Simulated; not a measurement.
`FC(F)(F)O[SiH](OC(F)(F)F)OC(F)(F)F`, charge 0, multiplicity 1.

**Question.** Give a relaxed structure at PBE0-D4/def2-TZVP (the Gaussian-basis code of the program). (An estimate is asked.)

**Answer.** The calculation gave: 
Z-matrix (Å, degrees):
```
C
F 1 1.323
F 1 1.342 2 108.0
F 1 1.326 2 108.4 3 116.5
O 1 1.341 2 110.4 3 -122.2
Si 5 1.639 1 129.1 2 126.4
O 6 1.639 5 105.8 1 -74.5
O 6 1.639 5 105.8 1 173.5
H 6 1.462 5 112.9 1 49.5
C 7 1.341 6 129.1 5 173.5
C 8 1.341 6 129.1 5 -74.2
F 10 1.326 7 110.6 6 -113.4
F 10 1.342 7 111.5 6 6.5
F 10 1.323 7 110.4 6 126.6
F 11 1.323 8 110.5 6 125.8
F 11 1.342 8 111.5 6 5.7
F 11 1.326 8 110.6 6 -114.2
```
Point group C3.
This is one stationary point; other conformers may exist.

Wall-clock time of a run on this molecule (17 atoms): PBE0-D4/def2-TZVP relaxation, 44 s. It ran on one NVIDIA H100 GPU, with 10 threads of AMD EPYC 7R13. The host was shared with other jobs. The program was a development build.
